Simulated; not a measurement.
Task: Species: the nobelium ion No4+. Configuration: [Rn] 5f12 (the NIST ground configuration). Calculated with a radial shooting solver on a logarithmic mesh with Libxc functionals: scalar-relativistic Kohn-Sham, Wu-Cohen GGA, spin-polarised, spherical densities, point nucleus; open shells are filled with parallel spins first (spin-orbit coupling, left out, can overturn this in heavy ions). Some entries of the table are withheld. Estimate them.

| orbital | occ. | eigenvalue (hartree) | <r^2> (bohr^2) |
|---|---|---|---|
| 1s down | 1 | -5531.289 | 0.0001915 |
| 1s up | 1 | -5531.289 | 0.0001915 |
| 2s up | 1 | -1079.070 | 0.002823 |
| 2s down | 1 | -1079.070 | 0.002823 |
| 2p up | 3 | -856.4427 | 0.002707 |
| 2p down | 3 | -856.4422 | 0.002707 |
| 3s up | 1 | -282.3271 | 0.01817 |
| 3s down | 1 | -282.3149 | 0.01817 |
| 3p up | 3 | -222.0390 | 0.02052 |
| 3p down | 3 | -222.0259 | 0.02052 |
| 3d up | 5 | -178.5454 | 0.01727 |
| 3d down | 5 | -178.5349 | 0.01727 |
| 4s up | 1 | -77.32053 | 0.08213 |
| 4s down | 1 | -77.31250 | 0.08214 |
| 4p up | 3 | -57.75362 | 0.09942 |
| 4p down | 3 | -57.74690 | 0.09941 |
| 4d up | 5 | -41.18019 | 0.1073 |
| 4d down | 5 | -41.17266 | 0.1073 |
| 4f up | 7 | -24.63846 | 0.1006 |
| 4f down | 7 | -24.62671 | 0.1005 |
| 5s up | 1 | -19.30840 | 0.3312 |
| 5s down | 1 | -19.27313 | 0.3309 |
| 5p up | 3 | -12.99787 | 0.4319 |
| 5p down | 3 | -12.95356 | 0.4315 |
| 5d up | 5 | -7.25574 | 0.5768 |
| 5d down | 5 | -7.20625 | 0.5765 |
| 6s up | 1 | -4.09631 | 1.538 |
| 6s down | 1 | -4.05737 | 1.546 |
| 6p up | 3 | -2.57264 | 2.381 |
| 6p down | 3 | -2.54570 | 2.402 |
| 5f up | 7 | -2.00661 | (1) |
| 5f down | 5 | -1.95989 | (2) |

Result: 
(1) 5f up <r^2> (bohr^2): 1.125
(2) 5f down <r^2> (bohr^2): 1.138

The run behind this needed 0.5 s on one thread (processor not recorded).
